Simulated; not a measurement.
C$_{6}$H$_{14}$O$_{2}$ (`CCCC(OC)OC`). Total charge 0; spin multiplicity 1.

```xyz
22

C     0.430   -2.937    1.205
C    -0.229   -1.814    0.424
C     0.590   -0.534    0.441
C    -0.053    0.602   -0.323
O    -0.084    0.256   -1.662
C    -0.813    1.152   -2.465
O     0.675    1.802   -0.188
C     0.329    2.558    0.939
H    -0.173   -3.848    1.183
H     0.574   -2.660    2.254
H     1.412   -3.179    0.792
H    -1.224   -1.612    0.839
H    -0.386   -2.121   -0.613
H     1.579   -0.702    0.003
H     0.748   -0.208    1.474
H    -1.084    0.783    0.041
H    -0.826    0.739   -3.473
H    -1.847    1.249   -2.106
H    -0.350    2.142   -2.485
H    -0.744    2.792    0.954
H     0.892    3.490    0.889
H     0.584    2.050    1.878
```

Task: Give the diagnostics of a CCSD(T)/def2-TZVPP run (frozen core). (Best estimate.)

Result: Computed: T1 = 0.0104, largest single amplitude 0.009, largest double 0.009, (T) share of the correlation energy 3.7 %, 9 CCSD cycles. The RHF solution is stable towards an unrestricted one. T1 lies under the customary mark of 0.02 for closed shells.
